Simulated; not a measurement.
Reactions of C$_{2}$H$_{10}$N$_{2}$Si, SMILES `CN([SiH3])CN`.

Computed with an electronic-structure code on PBE0-D4/def2-TZVP structures; ΔE is electronic, products minus reactants. CBS: MP2 limit from def2 TZ/QZ plus the TZ coupled-cluster correction, frozen cores. This one scheme is used for every species, atoms too. For atomizations the MP2-based limit and the directly extrapolated one differ by several kJ/mol either way, and by 10 to 25 for some Ge, Se and Sn compounds, so smaller differences from it don't rank the levels. Functionals use def2-TZVPP. Open shells (•) are unrestricted, without spin–orbit coupling. Spin–orbit coupling would lower the free atoms: a little for C, Si. Elements past krypton have def2 core potentials. For Te outer-core shells are correlated without core-valence functions, so the limit isn't a true one: a few kJ/mol of doubt a bond, and 10 to 20 or more in all where bonds break to atoms. One conformer a species, not always the lowest.

| reaction | CCSD(T)/CBS(def2) (kJ/mol) |
| --- | --- |
| `CN([SiH3])CN` → 2 C• + 10 H• + 2 N• + Si• | 5280 |
| `CN([SiH3])CN` + H₂ → `CN(C)[SiH3]` + NH₃ | -77 |
| `CN([SiH3])CN` + `CCNc1ccccc1` → `CCN([SiH3])c1ccccc1` + `CNCN` | ? |
| `CN([SiH3])CN` + `CBN[SiH3]` → `CBN([SiH3])[SiH3]` + `CNCN` | 6 |
| `CN([SiH3])CN` + H₂Te → `NC[TeH]` + `CN[SiH3]` | -8 |

Task: Fill in the missing values. (An estimate is asked.)

Result: the program gave: `CN([SiH3])CN` + `CCNc1ccccc1` → `CCN([SiH3])c1ccccc1` + `CNCN`: +3.3 kJ/mol.

Largest T1 diagnostic: 0.012, for `CBN([SiH3])[SiH3]`.

Wall-clock times of runs on species here (2 to 23 atoms): PBE0-D4/def2-TZVPP single point (12 runs), 0.05 to 9.5 s each on 2 to 4 threads, plus one NVIDIA H100 GPU for 3 of the runs; PBE0-D4/def2-TZVP vibrational analysis (10 runs), 0.15 s to 3.5 min each on 2 to 4 threads, plus one NVIDIA H100 GPU for one of the runs. They ran on various AMD EPYC, Arm Neoverse and Intel Xeon processors (where recorded). Some hosts and some GPUs were shared, so the times are rough. The program was a development build.
